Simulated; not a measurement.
Reactions of C2H9NSi2, SMILES `N[Si]1([SiH3])CC1`.

Program: an electronic-structure code. Geometries: PBE0-D4/def2-TZVP. ΔE: electronic, gas phase. CCSD(T)/CBS adds triple-zeta CCSD(T) − MP2 to the extrapolated MP2 energy (def2 sets, frozen cores). This one scheme is used for every species, atoms too. For atomizations the MP2-based limit and the directly extrapolated one differ by several kJ/mol either way, and by 10 to 25 for some Ge, Se and Sn compounds, so smaller differences from it don't rank the levels. DFT in def2-TZVPP. No spin–orbit coupling; open shells (•) take unrestricted orbitals. Spin–orbit coupling would lower the free atoms: a little for C, Si. One conformer a species, not always the lowest.

```
                                                         reaction  PBE-D4 (kJ/mol)  ωB97X-V (kJ/mol)  MP2/CBS(def2) (kJ/mol)  HF/CBS(def2) (kJ/mol)
                         `N[Si]1([SiH3])CC1` → `N=CC[SiH2][SiH3]`               53                53                      69                     26
               `N[Si]1([SiH3])CC1` + H₂ → `[SiH3][SiH]1CC1` + NH₃               16                18                      25                      7
            `N[Si]1([SiH3])CC1` + PH₃ → `[SiH3][Si]1(P)CC1` + NH₃                0                17                       9                     35
            `N[Si]1([SiH3])CC1` + H₂O → `O[Si]1([SiH3])CC1` + NH₃              -37               -42                     -37                    -49
  `N[Si]1([SiH3])CC1` + `OB(F)F` → `O[Si]1([SiH3])CC1` + `NB(F)F`              -23               -26                     -23                    -28
`N[Si]1([SiH3])CC1` + `BCC(C)F` → `C[Si]1([SiH3])CC1` + `BCC(N)F`               33                40                      45                     49
                        `N[Si]1([SiH3])CC1` → `CC1[SiH2]N1[SiH3]`               31                15                      10                     -9
                   `N[Si]1([SiH3])CC1` → 2 C• + 9 H• + N• + 2 Si•             4964              4936                    4932                   3586
            `N[Si]1([SiH3])CC1` + H–F → `F[Si]1([SiH3])CC1` + NH₃              -78               -84                     -74                    -97
            `N[Si]1([SiH3])CC1` + CH₄ → `C[Si]1([SiH3])CC1` + NH₃               41                47                      45                     57
```

(1) Give the CCSD(T)/CBS values in the same order. (Best estimate.)

Largest T1 diagnostic: 0.013, for `[SiH3][Si]1(P)CC1`.

Answers

(1) The program gave: 52, 18, 11, -38, -24, 43, 14, 4902, -78, 44 kJ/mol.

Wall-clock times of runs on species here (2 to 15 atoms): PBE-D4/def2-TZVPP single point (18 runs), 0.1 to 4.5 s each; PBE0-D4/def2-TZVPP single point (18 runs), 0.05 to 4.7 s each; wB97X-V/def2-TZVPP single point (18 runs), 0.15 to 13 s each; PBE0-D4/def2-TZVP vibrational analysis (13 runs), 0.15 s to 4.8 min each; PBE0-D4/def2-TZVP relaxation (18 runs), 0.15 to 88 s each; CCSD(T)/def2-TZVPP single point (18 runs), 0.1 s to 16 min each. They ran on 2 to 4 threads of various AMD EPYC, Arm Neoverse and Intel Xeon processors (where recorded). Some hosts were shared with other jobs. The program was a development build.
